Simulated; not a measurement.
Reactions of C3H4F4O (`FCC(F)OC(F)F`).

Gas-phase electronic energies from the program, PBE0-D4/def2-TZVP geometries. CCSD(T)/CBS adds triple-zeta CCSD(T) − MP2 to the extrapolated MP2 energy (def2 sets, frozen cores). This one scheme is used for every species. DFT in def2-TZVPP. Each species was taken in one conformer, which may not be the lowest.

| reaction | r2SCAN-D4 (kcal/mol) | PBE0-D4 (kcal/mol) | MP2/CBS(def2) (kcal/mol) |
| --- | --- | --- | --- |
| `FCC(F)OC(F)F` + `CB1C=C1` → `CB1C=C1CF` + `FCOC(F)F` | -1.7 | -2.4 | -1.6 |
| `FCC(F)OC(F)F` + `N[SiH](O)F` → `N[SiH](F)OCF` + `FCOC(F)F` | 7.4 | 7.2 | 8.9 |
| `FCC(F)OC(F)F` + `C[SiH3]` → `C[SiH2]C(F)F` + `OC(F)CF` | 0.7 | 0.2 | -1.0 |
| `FCC(F)OC(F)F` + CH₄ → `CC(F)OC(F)F` + `CF` | 1.3 | 0.9 | 0.3 |
| `FCC(F)OC(F)F` + H–F → `FCC(F)F` + `OC(F)F` | -3.0 | -2.4 | 0.5 |
| `FCC(F)OC(F)F` + H₂ → `FCCF` + `OC(F)F` | -16.1 | -18.0 | -17.9 |

(1) Give the CCSD(T)/CBS values in the same order. (Estimate.)

Largest T1 diagnostic: 0.012, for `FCOC(F)F`.

Answers

(1) Computed: -0.8, 8.4, -0.4, 0.5, -0.3, -17.5 kcal/mol.

Wall-clock times of runs on species here: PBE0-D4/def2-TZVP vibrational analysis (12 runs), 0.15 s to 1.9 min each. They ran on 2 to 4 threads of various AMD EPYC, Arm Neoverse and Intel Xeon processors (where recorded). Some shared hosts; development build.
